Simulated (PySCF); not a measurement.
C2H4Cl2Si2, SMILES [SiH3]C#C[SiH](Cl)Cl. Atoms are numbered in the order given.

```xyz
10

Si     3.7040    -0.0298     0.5796
C      1.8685    -0.1179     0.4650
C      0.6485    -0.1726     0.3822
Si    -1.1650    -0.2666     0.2803
Cl    -1.9302     1.6383     0.2567
Cl    -1.6852    -1.2315    -1.4556
H      4.2220     0.7552    -0.5759
H      4.2558    -1.4137     0.5470
H      4.0754     0.6373     1.8594
H     -1.7379    -1.0010     1.4290
```
Charge 0, spin multiplicity 1.

Coordinates come from a PBE0-D3(BJ)/def2-SVP optimisation. The structure was generated by enumeration, and PubChem lists no compound with its InChIKey, so it may never have been made.

These are CAM-B3LYP/def2-TZVP (PySCF) values and carry that method's errors.

ESP charges are fitted to the potential on shells at 1.4 to 2.0 van der Waals radii. Atomic charges (e):

```csv
atom,ESP fit,Löwdin,IAO,meta-Löwdin,Mulliken
Si1,0.29,0.30,0.68,(withheld),0.27
C2,-0.17,-0.18,-0.28,-0.23,-0.16
C3,0.01,-0.19,-0.36,-0.30,-0.18
Si4,0.03,-0.34,1.04,0.90,0.56
Cl5,-0.06,0.25,-0.30,(withheld),-0.20
Cl6,-0.06,0.25,-0.30,(withheld),-0.20
H7,-0.04,-0.03,-0.12,-0.08,-0.02
H8,-0.04,-0.03,-0.12,-0.08,-0.02
H9,-0.04,-0.03,-0.12,-0.08,-0.02
H10,0.07,-0.02,-0.13,(withheld),-0.02
```

Problem. Fill in the missing entries. (An estimate is asked for; the answer gives what the named calculation found.)

Solution. 
- Si1, meta-Löwdin: 0.54
- Cl5, meta-Löwdin: -0.28
- Cl6, meta-Löwdin: -0.28
- H10, meta-Löwdin: -0.09

Computed Mayer and Wiberg (Löwdin basis) orders of the bonds:
```csv
bond,Mayer,Wiberg
Si1–C2,0.93,1.19
C2–C3,2.69,2.83
C3–Si4,0.97,1.18
Si4–Cl5,1.21,1.84
Si4–Cl6,1.21,1.84
Si1–H7,0.96,0.94
Si1–H8,0.96,0.94
Si1–H9,0.96,0.94
Si4–H10,0.94,0.91
```
